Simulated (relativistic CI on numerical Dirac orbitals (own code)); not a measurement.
# Level scheme of Lr LXXIX

Calculated at this level of theory: Dirac-Coulomb-Breit CI, KLI orbitals optimised for each configuration, a model potential for QED, unscaled Slater integrals (own radial code, finite nucleus).

Configurations in the expansion (outside the closed core [Ne]): 3s²3p⁶3d⁷, 3s²3p⁵3d⁸, 3s²3p⁴3d⁹, 3s3p⁶3d⁸, 3p⁶3d⁹, 3s3p⁵3d⁹, 3s²3p⁶3d⁶4s, 3s²3p⁶3d⁶4p, 3s²3p⁴3d⁸4s, 3s²3p⁶3d⁶4d, 3s²3p⁵3d⁷4s, 3s²3p⁶3d⁶4f, 3s²3p⁴3d⁸4p, 3s²3p⁶3d⁵4s², 3s²3p⁵3d⁷4p, 3s²3p⁶3d⁶5s. Levels of other configurations are missing.

```
No.  Configuration  Term    J   E (eV)   %  Landé g
 41     3p⁵3d⁸(3P)   ²D°  3/2  1276.03  55    0.983
 42     3p⁵3d⁸(1G)   ²F°  5/2  1281.62  74    0.923
 43     3p⁵3d⁸(3P)   ²P°  1/2  1284.78  67    0.641
 44     3p⁵3d⁸(3F)   ⁴D°  3/2  1558.15  29    0.922
 45     3p⁵3d⁸(3F)   ²G°  7/2  1569.64  37    0.995
 46     3p⁵3d⁸(3F)   ⁴D°  1/2  1570.69  64    0.253
 47     3p⁵3d⁸(1D)   ²D°  5/2  1570.93  28    0.981
 48     3p⁵3d⁸(1S)   ²P°  3/2  1611.05  47    1.264
 49     3p⁴(1D)3d⁹    ²F  7/2  1782.23  50    1.232
 50     3p⁴(3P)3d⁹    ⁴F  9/2  1784.65  68    1.236
 51     3p⁴(3P)3d⁹    ²P  1/2  1801.08  70    0.937
 52     3p⁴(1S)3d⁹    ²D  5/2  1829.86  70    1.194
 53     3p⁴(3P)3d⁹    ²P  3/2  1841.65  47    1.190
 54     3p⁴(1S)3d⁹    ²D  5/2  1847.83  51    1.226
 55     3p⁴(3P)3d⁹    ⁴P  3/2  2135.17  29    1.185
 56     3p⁴(3P)3d⁹    ²F  7/2  2145.65  37    1.077
 57     3p⁴(3P)3d⁹    ⁴P  1/2  2148.43  57    1.906
 58     3p⁴(1D)3d⁹    ²F  5/2  2148.87  34    1.089
 59     3p⁴(1S)3d⁹    ²D  3/2  2180.88  72    0.795
 60     3p⁵3d⁸(3F)   ⁴D°  7/2  2635.65  44    1.244
 61     3p⁵3d⁸(3F)   ²G°  9/2  2648.78  45    1.120
 62     3p⁵3d⁸(1D)   ²P°  3/2  2653.89  31    1.274
 63     3p⁵3d⁸(1D)   ²F°  5/2  2661.06  39    1.060
 64     3p⁵3d⁸(1S)   ²P°  1/2  2693.26  68    0.627
 65     3p⁵3d⁸(3F)   ⁴G°  7/2  2937.80  48    0.993
 66     3p⁵3d⁸(3F)   ⁴F°  5/2  2939.95  25    1.039
 67     3p⁵3d⁸(3P)   ⁴D°  3/2  2948.91  40    1.129
 68     3p⁵3d⁸(3P)   ⁴P°  1/2  2954.06  50    1.764
 69     3p⁵3d⁸(1G)   ²H°  9/2  2957.73  61    0.974
 70     3p⁵3d⁸(3F)   ²D°  5/2  2996.45  30    1.117
 71     3p⁵3d⁸(1G)   ²F°  7/2  3004.51  53    1.066
 72     3p⁵3d⁸(3P)   ²P°  3/2  3012.58  37    1.304
 73      3s3d⁸(3F)    ⁴F  9/2  3026.82  84    1.272
 74      3s3d⁸(1D)    ²D  5/2  3049.23  46    1.340
 75      3s3d⁸(3F)    ²F  7/2  3056.76  56    1.097
 76      3s3d⁸(1D)    ²D  3/2  3065.03  50    0.993
 77      3s3d⁸(1S)    ²S  1/2  3090.13  56    2.014
 78     3p⁵3d⁸(3F)   ⁴G°  5/2  3249.99  46    0.754
 79     3p⁵3d⁸(1S)   ²P°  1/2  3317.09  57    0.626
 80     3p⁵3d⁸(3F)   ²D°  3/2  3317.72  45    0.816
 81      3s3d⁸(3F)    ⁴F  7/2  3357.97  74    1.178
 82      3s3d⁸(3F)    ⁴F  5/2  3362.29  66    1.123
 83      3s3d⁸(3P)    ⁴P  3/2  3374.38  82    1.498
 84      3s3d⁸(1G)    ²G  9/2  3378.49  80    1.124
 85      3s3d⁸(3F)    ²F  5/2  3381.63  47    1.114
 86      3s3d⁸(1G)    ²G  7/2  3392.68  76    0.926
 87      3s3d⁸(3P)    ²P  3/2  3395.16  58    1.120
 88      3s3d⁸(3P)    ²P  1/2  3403.24  63    1.327
 89     3p⁴(3P)3d⁹    ⁴D  7/2  3513.46  46    1.287
 90     3p⁴(1D)3d⁹    ²G  9/2  3537.99  65    1.153
 91     3p⁴(3P)3d⁹    ²P  3/2  3539.48  43    1.252
 92     3p⁴(3P)3d⁹    ²F  5/2  3544.27  46    1.099
 93     3p⁴(1D)3d⁹    ²D  5/2  3562.33  47    1.273
 94     3p⁴(1D)3d⁹    ²F  7/2  3579.62  72    1.138
 95     3p⁴(3P)3d⁹    ²D  3/2  3588.49  55    0.964
 96     3p⁴(1D)3d⁹    ²P  1/2  3591.26  47    1.276
 97      3d⁶(3F)4s    ⁴F  9/2  3633.22  43    1.281
 98      3d⁶(3F)4s    ²F  7/2  3638.61  32    1.099
 99      3d⁶(3P)4s    ⁴P  5/2  3648.52  35    1.360
100      3d⁶(1D)4s    ²D  3/2  3651.62  33    1.044
101      3d⁶(3P)4s    ⁴P  1/2  3682.39  40    2.002
102      3s3d⁸(3F)    ⁴F  3/2  3694.19  61    0.569
103      3s3d⁸(3F)    ²F  5/2  3701.33  37    1.008
104      3s3d⁸(1S)    ²S  1/2  3738.44  42    1.893
105      3d⁶(3F)4p   ⁴D°  7/2  3802.25  27    1.249
106      3d⁶(3F)4p   ²G°  9/2  3804.34  25    1.131
107      3d⁶(3P)4p   ⁴P°  3/2  3816.85  23    1.315
108      3d⁶(3P)4p   ²D°  5/2  3818.03  25    1.090
109     3p⁴(3P)3d⁹    ⁴F  3/2  3841.32  43    0.878
110     3p⁴(3P)3d⁹    ⁴D  1/2  3843.75  78    0.202
```

Energies count from the lowest computed level; ° marks odd parity. Percentages are summed over parent terms; the parents shown are those of the largest component, closed shells are left out there.

The mean weight of the leading LS term, summed over parents, in these 70 levels is 50 %, and that of the leading jj configuration (from the same eigenvectors) 99 %, so jj coupling describes them better and the LS labels are nominal.

At this charge energies of transitions that change n are usually good to better than 1 %, and those within a shell (Δn = 0) to a few per cent.

LS names give the leading component of a level, which can be under half, so a name can repeat, a term be missing and a line seem to break the LS rules.

The calculation behind this needed 2 s of wall time on one thread (processor not recorded).
